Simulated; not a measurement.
Computed with an electronic-structure code on PBE0-D4/def2-TZVP structures; ΔE is electronic, products minus reactants. CCSD(T)/CBS adds triple-zeta CCSD(T) − MP2 to the extrapolated MP2 energy (def2 sets, frozen cores). This one scheme is used for every species. DFT in def2-TZVPP. def2 core potentials past Kr. For Sn outer-core shells are correlated without core-valence functions, which leaves a few kJ/mol of doubt a bond. One conformer a species, not always the lowest.

`C[O][SnH2][O]C` + NH₃ → `C[O][SnH2][NH2]` + CH₃OH  (ligand exchange at the Sn–O bond)

```csv
level,ΔE (kJ/mol),difference from CCSD(T)/CBS
BLYP-D4,32.7,4.3
r2SCAN-D4,29.8,1.4
B97M-V,32.8,4.4
r2SCAN0-D4,25.9,-2.5
CAM-B3LYP-D4,28.2,-0.2
ωB97X-V,27.3,-1.1
PBE-QIDH,23.3,-5.1
r2SCANh,27.3,-1.1
CAM-B3LYP,26.0,-2.4
LC-ωPBE,22.8,-5.6
HF/def2-SVP,26.0,-2.4
MP2/def2-SVP,32.1,3.7
MP2/def2-TZVPP,26.4,-2.0
CCSD(T)/def2-TZVPP,26.1,-2.3
HF/CBS(def2),25.1,-3.3
CCSD/CBS(def2),27.1,-1.3
CCSD(T)/CBS,28.4,0
```

Question: What do rigid-rotor, harmonic-oscillator terms from PBE0-D4/def2-TZVP frequencies (298.15 K, 1 bar) make of the CCSD(T)/CBS value? (Estimate.)

Answer: the program gave: ΔZPE = +1.9 kJ/mol, ΔH = +28.0 kJ/mol, ΔS = 13 J/(mol·K), ΔG = +24.2 kJ/mol. Modes under 50 cm⁻¹ make the entropy rough.

Largest T1 diagnostic among the species: 0.014.

From r2SCAN to r2SCAN0 (25 % exact exchange), in def2-TZVPP and without D4, ΔE moves by −4.0 kJ/mol. Leaving LDA and LC-ωPBE aside and taking each functional with its dispersion term where it has one, the values spread over 9.5 kJ/mol, from PBE-QIDH to B97M-V. The D4 term adds +3.4 kJ/mol with B3LYP and +2.1 kJ/mol with PBE0; it sums over pairs of atoms, weighted by their polarisabilities, and B3LYP, whose exchange is more repulsive, gets the larger term.

B3LYP here is the variant with VWN-RPA as its local correlation; programs differ in this.

CCSD(T)/CBS has its own doubt, a few kJ/mol and more with outer-core shells, so smaller differences from it don't rank the levels.

Wall times of runs on species here (4 to 13 atoms): BLYP-D4/def2-TZVPP single point (4 runs), 0.46 to 2 s each; CAM-B3LYP-D4/def2-TZVPP single point (4 runs), 0.56 to 3.2 s each; r2SCAN-D4/def2-TZVPP single point (4 runs), 1.4 to 4.4 s each; CCSD(T)/def2-SVP single point (4 runs), 0.51 to 9.5 s each; PBE0-D4/def2-TZVP relaxation (4 runs), 2.4 to 25 s each; CCSD(T)/def2-TZVPP single point (4 runs), 1.6 s to 4.5 min each. They ran on 2 to 4 threads of various AMD EPYC, Arm Neoverse and Intel Xeon processors (where recorded). Some hosts were shared with other jobs. The program was a development build.
